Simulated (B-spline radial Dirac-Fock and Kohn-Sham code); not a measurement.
## The M4-N45N45 Auger spectrum of At⁵⁺

System: At⁵⁺ in the configuration 1s2 2s2 2p6 3s2 3p6 3d10 4s2 4p6 4d10 4f14 5s2 5p6 5d10 6s2.

Level of theory: Dirac-Fock (average of configuration) total-energy differences with a finite nucleus, the Breit interaction including its frequency dependence, and self-energy and vacuum-polarisation corrections; a radial finite-basis atomic code. The two-hole levels come from diagonalising the Coulomb interaction among the jj configurations; intensities are independent-particle Coulomb rates. Kinetic energies are from the vacuum level. The model has no electron correlation.

```csv
kinetic energy (eV),J,leading jj holes (weight),leading LS term (weight),intensity (%)
1728.6,0,N4N4 (0.98),¹S0 (0.53),8.3
1739.3,2,N4N4 (0.99),³F2 (0.59),25.5
1762.3,4,N4N5 (0.99),¹G4 (0.87),29.1
1763.1,1,N4N5 (1.00),³P1 (1.00),8.9
1765.0,2,N4N5 (0.99),³P2 (0.51),13.1
1769.1,3,N4N5 (1.00),³F3 (1.00),14.4
1783.4,0,N5N5 (0.98),³P0 (0.53),0.0
1791.7,2,N5N5 (1.00),¹D2 (0.49),0.4
1795.5,4,N5N5 (0.99),³F4 (0.87),0.1
```

The strongest line, by its leading LS label ¹G4, lies at 1762.3 eV. The mean weight of the leading component is 0.99 in jj and 0.71 in LS coupling, so jj labels describe these levels better.

Values without a named source are computed, but for edge energies of neutral atoms, which are taken from tables.
